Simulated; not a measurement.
System: cyclopentaneselenol, C5H10Se, charge 0, multiplicity 1. SMILES: C1CCCC1[SeH]
Coordinates optimised at B3LYP-D3(BJ)/def2-TZVP:
```xyz
16

Se     1.4327     0.8415    -0.1560
C     -0.0033    -0.4865     0.1272
C     -0.9059    -0.7484    -1.0742
C     -2.1188    -1.4549    -0.4465
C     -2.2492    -0.8575     0.9814
C     -0.9755    -0.0079     1.2080
H      2.1346     0.0633    -1.1903
H      0.4825    -1.4100     0.4438
H     -1.2006     0.2064    -1.5160
H     -0.4188    -1.3364    -1.8526
H     -1.9339    -2.5291    -0.3887
H     -3.0236    -1.3195    -1.0390
H     -2.3254    -1.6510     1.7252
H     -3.1455    -0.2454     1.0809
H     -0.5663    -0.1093     2.2126
H     -1.1978     1.0509     1.0514
```

Wanted: atomisation energy, in kcal/mol. Terms: open shells spin-unrestricted; no spin-orbit coupling; six Cartesian d functions in 6-31G* and its kin unless marked 5d; non-relativistic; dispersion terms only where a functional's name holds one; atomisation electronic, to ground-state atoms. Ab initio and DFT rows: single points at B3LYP-D3(BJ) geometries.

| species | coefficient | E at HF/6-31G*, Eh | E at B3LYP/def2-TZVPD, Eh |
|---|---|---|---|
| [SeH]C1CCCC1 | -1 | -2594.69734 | -2598.21495 |
| C atom | +5 | -37.68086 | -37.85953 |
| H atom | +10 | -0.49823 | -0.50215 |
| Se atom | +1 | -2399.52678 | -2401.52609 |

 1 Eh = 627.5095 kcal/mol.

Problem. Work the quantity out at each level.

Solution. 
- HF/6-31G*: the sum of coefficient times E is 1.78396 Eh, or 1119.45 kcal/mol. Result: 1119.5 kcal/mol.
- B3LYP/def2-TZVPD: the sum of coefficient times E is 2.36971 Eh, or 1487.02 kcal/mol. Result: 1487.0 kcal/mol.
